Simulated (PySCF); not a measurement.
# SMILES C(=O)[C@@]1(F)CC[AsH]C1, C$_{5}$H$_{8}$AsFO

Geometry:
| atom | x (Å) | y (Å) | z (Å) |
| --- | --- | --- | --- |
| O1 | 2.746 | -0.534 | -0.355 |
| C2 | 1.973 | 0.301 | -0.729 |
| C3 | 0.523 | 0.355 | -0.321 |
| F4 | -0.097 | 1.371 | -1.043 |
| C5 | -0.214 | -0.954 | -0.588 |
| C6 | -1.622 | -0.842 | -0.003 |
| As7 | -1.530 | 0.380 | 1.576 |
| C8 | 0.386 | 0.677 | 1.161 |
| H9 | 2.274 | 1.127 | -1.401 |
| H10 | -0.240 | -1.159 | -1.660 |
| H11 | 0.355 | -1.748 | -0.100 |
| H12 | -2.314 | -0.425 | -0.736 |
| H13 | -1.995 | -1.829 | 0.280 |
| H14 | -1.974 | 1.598 | 0.807 |
| H15 | 1.017 | -0.007 | 1.733 |
| H16 | 0.705 | 1.699 | 1.369 |

Method: PySCF, GIAO B97-2/def2-SVP magnetisability, rotational g tensor and spin-rotation constants, non-relativistic, gas phase. Geometry: GFN2-xTB.

The calculation is non-relativistic, which matters for the atoms heavier than Zn.

**Question.** How diamagnetic is it, and how anisotropic?

**Answer.** Isotropic -1402 × 10⁻³⁰ J/T², or -84.5 × 10⁻⁶ cm³/mol; principal values -1524, -1354, -1329 × 10⁻³⁰ J/T², anisotropy 184 × 10⁻³⁰ J/T² (root of half the summed squared differences of the principal values). The susceptibility is in cgs units.

**Question.** Split it along the inertial axes a, b, c into diamagnetic and paramagnetic parts about the centre of mass, with the quadrupole moment.

**Answer.** 
| axis | χ (10⁻⁶ cm³/mol) | diamagnetic (10⁻⁶ cm³/mol) | paramagnetic (10⁻⁶ cm³/mol) | summed x² of all electrons (Å²) | quadrupole Θ (D Å) |
| --- | --- | --- | --- | --- | --- |
| a | -82.1 | -535.1 | 453.1 | 256.4 | -7.81 |
| b | -90.3 | -1332.7 | 1242.4 | 68.4 | +6.49 |
| c | -81.0 | -1378.4 | 1297.4 | 57.7 | +1.32 |

Anisotropies 2χaa − χbb − χcc = +7.2 and 2χbb − χaa − χcc = -17.6 × 10⁻⁶ cm³/mol. Θ is traceless in Buckingham's convention.

**Question.** And the rotational g tensor?

**Answer.** 
```csv
axis,rotational constant (GHz),g,nuclear part,electronic part
a,2.8425,-0.0292,0.5758,-0.6050
b,0.8839,-0.0092,0.5068,-0.5159
c,0.8612,-0.0115,0.5134,-0.5249
```
Asymmetric top; isotopes 75As, 12C, 19F, 1H, 16O; no vibrational averaging.

Run time: the PySCF run behind this (16 atoms in its input) needed 21 s (wall time) on one thread of AMD EPYC 9R45, with a peak memory of 0.92 GiB. The host was shared with other jobs.
